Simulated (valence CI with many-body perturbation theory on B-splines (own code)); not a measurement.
# At XXIII: magnetic and hyperfine properties of the levels

Computed by relativistic CI+MBPT: three valence electrons over a frozen Dirac-Fock core [Kr] 4d10 4f14, a basis of 11 s, 11 p, 9 d, 7 f, 5 g, 2 h, 1 i functions for each j, with the one-electron correlation potential Σ1 (screened to all orders), the two-electron term Σ2, the three-electron term Σ3, Breit, model QED; selected single and double excitations, second order for the rest (own B-spline code, finite nucleus).

No measured levels were compared; by estimate levels hold to about 250 cm⁻¹ or 0.2 % of their energy and the worst to 1 %, as in measured heavy ions of charge 2 to 7. The list stops below the first excitations out of the core.

A/g_I is the dipole constant over the nuclear g factor μ/I (μ in nuclear magnetons, uniformly magnetised nucleus), B/Q the quadrupole constant per barn. Both hold the static response of the core; the bare values leave it out. Large factors of s and p1/2 electrons are usually good to 5 to 10 %; those of open d and f shells near neutrality can be off by tens of per cent, and small factors of p3/2, d and f electrons come from cancelling terms and can be off by a factor of two or in sign, in half-filled shells by more. B is blank for J = 1/2, where it vanishes, and for nearly pure S terms. Energies count from the lowest level.

Levels are named by their leading jj configuration (3d3/2^4 stands for four electrons in 3d with j = 3/2), which in mixed levels can hold well under half, so a name can repeat and another be missing.

| Level | E (cm⁻¹) | g | A/g_I (MHz) | A/g_I bare | B/Q (MHz/b) | B/Q bare |
| --- | --- | --- | --- | --- | --- | --- |
| (5s^2 5p1/2) J=1/2 | 0 | 0.663 | 225000 | 216000 |  |  |
| (5s^2 5p3/2) J=3/2 | 323330 | 1.332 | 19600 | 17800 | 42200 | 39700 |
| (5s 5p1/2^2) J=1/2 | 421000 | 2.230 | 691000 | 659000 |  |  |
| (5s 5p1/2 5p3/2) J=3/2 | 692390 | 1.665 | 163000 | 154000 | 34600 | 32400 |

The run behind this took 86 s of wall time on one thread of Arm Neoverse V2. The host was shared with other jobs.
